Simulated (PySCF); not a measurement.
## Finite-field polarisability of Rn (radon, neutral)

[Rn], closed-shell 1S. Calculation: PySCF 2.14, in aug-cc-pwCVTZ-DK3 (11s10p8d5f1g, 125 functions); scalar relativity by spin-free X2C-1e. Frozen: [Xe] 4f14 5d10. Energy changes in a uniform field (μhartree):

```
axis  F (au)        HF       MP2      CCSD   CCSD(T)
   x  0.0025  -101.865  -105.007  -104.910  -105.476
   x   0.005  -407.567  -420.145  -419.758  -422.028
```

(1) Derive α along x at CCSD(T) from the two fields.

(2) And the mean polarisability at each level?

Answers

(1) With ΔE = −αF²/2 − γF⁴/24, α = −(16 ΔE(F) − ΔE(2F))/(6F²) = 33.75 bohr³.

(2) HF 32.59, MP2 33.60, CCSD 33.57, CCSD(T) 33.75 bohr³. Reference: 35 ± 2 bohr³ (recommended; Schwerdtfeger and Nagle, table of static dipole polarizabilities (2023 update)).
